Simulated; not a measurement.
Consider the redistribution: `F[CH2][ZnH]` + `[NH2][GaH][NH2]` → `[NH2][ZnH]` + `[NH2][GaH][CH2]F`.

Program: an electronic-structure code. Geometries: PBE0-D4/def2-TZVP. ΔE: electronic, gas phase. CBS: MP2 limit from def2 TZ/QZ plus the TZ coupled-cluster correction, frozen cores. Functionals use def2-TZVPP. B3LYP here is the variant with VWN-RPA as its local correlation; programs differ in this. For Ga outer-core shells are correlated without core-valence functions, which leaves a few kJ/mol of doubt a bond. Scalar relativity is left out up to krypton. One conformer a species, not always the lowest.

`F[CH2][ZnH]`:

```xyz
6

F     0.511   -0.220   -1.620
C     0.332   -0.553   -0.269
Zn   -0.603    0.925    0.642
H     1.323   -0.753    0.153
H    -0.228   -1.494   -0.236
H    -1.335    2.094    1.330
```

`[NH2][GaH][NH2]`:

Z-matrix (Å, degrees):
```
N
Ga 1 1.816
H 1 1.005 2 123.2
H 1 1.005 2 124.7 3 -174.1
N 2 1.816 1 117.1 3 176.9
H 2 1.553 1 121.4 3 -3.2
H 5 1.005 2 123.2 1 177.3
H 5 1.005 2 124.7 1 2.0
```

`[NH2][ZnH]`:

```xyz
5

N    -0.625    0.511   -0.216
Zn    0.714   -0.516    0.458
H    -1.498    0.085   -0.489
H    -0.411    1.252   -0.867
H     1.820   -1.332    1.113
```

`[NH2][GaH][CH2]F`:

Z-matrix (Å, degrees):
```
C
Ga 1 1.989
F 1 1.393 2 111.3
H 1 1.096 2 111.3 3 -120.3
H 1 1.096 2 111.3 3 120.3
N 2 1.816 1 116.3 3 180.0
H 2 1.559 1 126.0 3 -0.1
H 6 1.006 2 125.0 1 -0.0
H 6 1.006 2 123.4 1 179.9
```

Problem. Is it downhill or uphill in electronic energy at CCSD(T)/CBS, and by how much? (Best estimate.)

Solution. The calculation gave: Uphill: ΔE = +0.10 eV.

Problem. What do these levels give: B3LYP-D4, ωB97M-V, MP2/def2-TZVPP, CCSD/def2-TZVPP, SCS-MP2/def2-QZVPP, HF/CBS(def2)? (An estimate is asked.)

Solution. The calculation gave: B3LYP-D4 0.10, ωB97M-V 0.10, MP2/def2-TZVPP 0.09, CCSD/def2-TZVPP 0.10, SCS-MP2/def2-QZVPP 0.10, HF/CBS(def2) 0.17 eV.

Largest T1 diagnostic among the species: 0.016.

In def2-TZVPP, CCSD(T) changes the Hartree–Fock value by −0.08 eV (the triples alone add −0.01 eV) and MP2 by −0.09 eV.

Wall-clock times of runs on species here (5 to 9 atoms): PBE0-D4/def2-TZVPP single point (4 runs), 1.3 to 3 s each on 2 to 4 threads; wB97M-V/def2-TZVPP single point (4 runs), 4.8 to 11 s each on 2 to 4 threads; CCSD(T)/def2-QZVPP single point, 11 s on one NVIDIA H100 GPU, with 2 threads; PBE0-D4/def2-TZVP vibrational analysis (3 runs), 24 to 69 s each on 2 threads. They ran on various AMD EPYC, Arm Neoverse and Intel Xeon processors (where recorded). Some hosts and some GPUs were shared, so the times are rough. The program was a development build.
